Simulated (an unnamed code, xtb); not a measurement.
System: CH3BO, net charge -1, doublet state. 
Geometry from a B3LYP-D3(BJ)/def2-TZVP (unnamed code) optimisation:
```xyz
6

B     -1.2523    -0.1476    -0.3782
H     -1.9865    -0.5897     0.4974
H     -1.4795     1.0409    -0.6026
H     -1.3894    -0.8312    -1.3857
O      1.1865     0.4003     0.3249
C      0.2709    -0.3474     0.1305
```
Charge -1, spin multiplicity 2.

Harmonic wavenumbers from GFN2-xTB (xtb, at its own minimum), cm⁻¹: 91, 312, 680, 765, 868, 1126, 1215, 1235, 1758, 2086, 2136, 2229.

Q: Give the harmonic wavenumbers at B3LYP-D3(BJ)/def2-TZVP (unnamed code, finite differences of forces, unscaled).

A: 59, 386, 701, 791, 851, 1100, 1149, 1154, 1810, 2298, 2349, 2349 cm⁻¹. Zero-point energy 21.4 kcal/mol.

Q: From these and the geometry, give the ideal-gas thermochemistry at 298.15 K and 1 atm (rigid rotor, harmonic oscillator).

A: Point group Cs, rotational symmetry number 1. Rotational constants 77.59, 9.03, 8.64 GHz. S(trans) 37.12, S(rot) 21.50, S(vib) 6.35, S(elec, spin only) 1.38, S 66.3 cal/(mol K). H(298) - H(0) 3.29 kcal/mol; G - E(el) 4.9 kcal/mol.
